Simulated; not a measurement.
Cost and result for the atomization energy of `BrB1C=C1` (6 atoms, 6 bonds).

```json
{"atom": "Br1", "x (Å)": "-0.214", "y (Å)": "-2.633", "z (Å)": "0.405"}
{"atom": "B2", "x (Å)": "-0.063", "y (Å)": "-0.778", "z (Å)": "0.120"}
{"atom": "C3", "x (Å)": "-0.627", "y (Å)": "0.540", "z (Å)": "-0.169"}
{"atom": "C4", "x (Å)": "0.708", "y (Å)": "0.460", "z (Å)": "0.016"}
{"atom": "H5", "x (Å)": "-1.370", "y (Å)": "1.294", "z (Å)": "-0.389"}
{"atom": "H6", "x (Å)": "1.566", "y (Å)": "1.118", "z (Å)": "0.018"}
```

Charge 0, multiplicity 1. Correlated methods include outer-core shells of Br, which these sets cover unevenly. Scalar relativity is left out up to krypton. Geometry: relaxed with PBE0-D4/def2-TZVP. Program: an electronic-structure code. All runs use 2 threads of an Arm Neoverse V1 on a shared host. Times are those of one run each, without the atoms' runs, and a repeat can differ threefold. Electronic energies, without spin–orbit coupling; frozen cores. CCSD(T)/CBS adds CCSD(T) − MP2 in def2-TZVPP to the MP2 limit, and its time is that of the two runs behind it. T1 = 0.009. With those shells the extrapolation isn't a true limit. B3LYP takes the VWN-RPA correlation (the form of Gaussian; ORCA's B3LYP/G). HSE06 is the plane-wave form, built on full-range PBE exchange.

CCSD(T)/CBS is a level of theory with its own doubt, some kJ/mol a heavy atom from the limit and from the frozen cores, so smaller differences don't rank the functionals.

| level | functions | wall time |
| --- | --- | --- |
| BLYP-D4/def2-TZVPP | 169 | 2 s |
| BHLYP-D4/def2-TZVPP | 169 | 2.8 s |
| HSE06-D4/def2-TZVPP | 169 | 2.8 s |
| CCSD(T)/def2-SVP | 84 | 3 s |
| B3LYP-D4/def2-TZVPP (with forces) | 169 | 3.3 s |
| r2SCAN-D4/def2-TZVPP (with forces) | 169 | 4.2 s |
| r2SCANh-D4/def2-TZVPP | 169 | 4.3 s |
| PBE-QIDH/def2-TZVPP | 169 | 4.6 s |
| ωB97X-V/def2-TZVPP | 169 | 7.5 s |
| B97M-V/def2-TZVPP | 169 | 8.5 s |
| MP2/def2-QZVPP | 320 | 15 s |
| CCSD(T)/def2-TZVPP | 169 | 50 s |
| CCSD(T)/CBS(def2) | – | 64 s |

(1) What atomization energy does each give, and how far from CCSD(T)/CBS? (An estimate is asked.)

## Answers

(1) The program gave:
| level | atomization (kJ/mol) | difference from CCSD(T)/CBS | per bond |
| --- | --- | --- | --- |
| BLYP-D4/def2-TZVPP | 2474.7 | 6.5 | 1.1 |
| BHLYP-D4/def2-TZVPP | 2403.3 | -64.9 | -10.8 |
| HSE06-D4/def2-TZVPP | 2534.3 | 66.1 | 11.0 |
| CCSD(T)/def2-SVP | 2377.2 | -91.0 | -15.2 |
| B3LYP-D4/def2-TZVPP (with forces) | 2477.5 | 9.3 | 1.5 |
| r2SCAN-D4/def2-TZVPP (with forces) | 2515.4 | 47.2 | 7.9 |
| r2SCANh-D4/def2-TZVPP | 2499.0 | 30.8 | 5.1 |
| PBE-QIDH/def2-TZVPP | 2506.9 | 38.7 | 6.5 |
| ωB97X-V/def2-TZVPP | 2483.3 | 15.1 | 2.5 |
| B97M-V/def2-TZVPP | 2510.9 | 42.7 | 7.1 |
| MP2/def2-QZVPP | 2534.0 | 65.8 | 11.0 |
| CCSD(T)/def2-TZVPP | 2404.4 | -63.8 | -10.6 |
| CCSD(T)/CBS(def2) | 2468.2 | 0.0 | 0.0 |

The D4 term adds +19.3 kJ/mol with B3LYP and +9.9 kJ/mol with PBE0; it sums over pairs of atoms, weighted by their polarisabilities, and B3LYP, whose exchange is more repulsive, gets the larger term. At CCSD(T), def2-SVP lies −91.0 kJ/mol from the extrapolated value and def2-TZVPP −63.8 kJ/mol: correlation converges slowly with the basis, and small sets miss more of it in the bonded molecule than in its fragments. From r2SCAN to r2SCAN0 (25 % exact exchange), in def2-TZVPP and without D4, the atomization energy moves by −40.6 kJ/mol: exact exchange takes away binding that semilocal exchange gives to molecules.
